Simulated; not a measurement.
The numbers below are computed, except where a source is named.
Np II, 92 electrons, occupied as [Rn] 5f4 6d1 7s1.

Level of theory: Dirac Kohn-Sham, PBE, spin-unpolarised, spherical densities, finite nucleus; open shells fill j = l - 1/2 first; Fermi nuclear charge, rms radius 5.7436 fm (a radial shooting solver on a logarithmic mesh with Libxc functionals).

Energy parts (Ry):
part                        energy
total                  -57719.6857
kinetic                 70994.0489
electron-nucleus      -149193.9028
Hartree                 21456.0648
exchange-correlation     -975.8967

Orbitals (lengths in bohr, moments of r in powers of bohr; <r^-3> diverges for s and p1/2):
orbital,occ.,eigenvalue (Ry),<r^-3>,<1/r>,<r>
1s1/2,2,-8727.277,-,124.8,0.01344
2s1/2,2,-1637.143,-,31.65,0.05562
2p1/2,2,-1580.987,-,31.64,0.04494
2p3/2,4,-1284.155,36750,23.08,0.05531
3s1/2,2,-415.1057,-,11.51,0.1448
3p1/2,2,-389.1624,-,11.42,0.1359
3p3/2,4,-320.5790,9159,9.158,0.1546
3d3/2,4,-278.9981,1632,9.062,0.1332
3d5/2,6,-265.1612,1248,8.610,0.1387
4s1/2,2,-106.8089,-,4.934,0.3146
4p1/2,2,-95.00195,-,4.827,0.3126
4p3/2,4,-77.02444,2430,4.049,0.3493
4d3/2,4,-58.09506,407.0,3.870,0.3456
4d5/2,6,-54.79822,302.8,3.712,0.3566
4f5/2,6,-29.91165,75.20,3.449,0.3448
4f7/2,8,-29.04446,70.28,3.389,0.3502
5s1/2,2,-24.20647,-,2.196,0.6539
5p1/2,2,-19.57360,-,2.085,0.6792
5p3/2,4,-15.26577,580.0,1.796,0.7582
5d3/2,4,-8.44825,80.60,1.574,0.8469
5d5/2,6,-7.80717,59.09,1.514,0.8749
6s1/2,2,-4.07137,-,0.9250,1.442
6p1/2,2,-2.72615,-,0.8186,1.612
6p3/2,4,-2.02523,89.88,0.6965,1.852
5f5/2,4,-0.76785,6.491,0.9699,1.389
5f7/2,0,-0.69738,5.864,0.9417,1.435
7s1/2,1,-0.68750,-,0.3376,3.723
6d3/2,1,-0.59846,5.820,0.4486,2.853
6d5/2,0,-0.55382,4.029,0.4248,3.004

The highest occupied level is 6d3/2 at -8.142 eV. The configuration is held as typed, so some empty levels lie below it. For comparison, the ionisation energy in NIST's Atomic Spectra Database is 11.5 eV (semi-empirical). In exact Kohn-Sham theory the highest level is minus the ionisation energy, but local and semilocal functionals leave it too shallow, through self-interaction and a potential that decays too fast; potentials with the right tail come closer. The electron density at the nucleus is 6.755e+06 e/bohr^3. Summed over all electrons, <r^2> = 78.47 bohr^2, which gives a Langevin (diamagnetic) susceptibility term of -62.1 x 10^-6 cm^3/mol. The density falls to 0.001 e/bohr^3 at r = 4.73 bohr.

Beside tabulated values, note that spin-unpolarised runs miss the spin-polarisation part of the exchange energy of open shells.

The calculation behind this took 0.21 s on one thread (processor not recorded).
